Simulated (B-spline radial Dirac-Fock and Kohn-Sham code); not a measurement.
## Two-hole binding energies of Th⁵⁷⁺

System: Th⁵⁷⁺ in the configuration 1s2 2s2 2p6 3s2 3p6 3d10 4s2 4p3.

Level of theory: multi-electron Dirac-Fock with separately optimised hole states, Breit and Lamb-shift corrections added in first order; a B-spline atomic structure program. U is the two-hole binding energy less the two single-hole energies, the effective repulsion of the holes after relaxation. Each two-hole energy is an average over J within one jj subconfiguration.

```csv
holes,E(a) (eV),E(b) (eV),E(ab) (eV),U (eV)
1s⁻¹ 2p3/2⁻¹,113001.4,19608.8,133125.0,514.8
1s⁻¹ 3p3/2⁻¹,113001.4,7170.2,120386.3,214.8
1s⁻¹ 3d3/2⁻¹,113001.4,6650.6,119864.4,212.4
2s⁻²,23787.4,23787.4,47958.7,383.9
2s⁻¹ 2p3/2⁻¹,23787.4,19608.8,?,?
2s⁻¹ 3p3/2⁻¹,23787.4,7170.2,31143.7,186.1
2s⁻¹ 3d3/2⁻¹,23787.4,6650.6,30643.2,205.2
2s⁻¹ 3d5/2⁻¹,23787.4,6482.6,30467.8,197.8
2p3/2⁻¹ 3s⁻¹,19608.8,8331.2,28131.4,191.4
2p3/2⁻¹ 3d3/2⁻¹,19608.8,6650.6,26466.6,207.1
2p3/2⁻¹ 3d5/2⁻¹,19608.8,6482.6,26287.4,195.9
3d3/2⁻²,6650.6,6650.6,13466.4,165.1
3d3/2⁻¹ 3d5/2⁻¹,6650.6,6482.6,13297.2,163.9
3d5/2⁻²,6482.6,6482.6,13125.8,160.6
```

Q: Give the missing two-hole energy and U.

A: E(ab) = 43736.6 eV and U = 340.4 eV.

Values without a named source are computed, but for edge energies of neutral atoms, which are taken from tables.
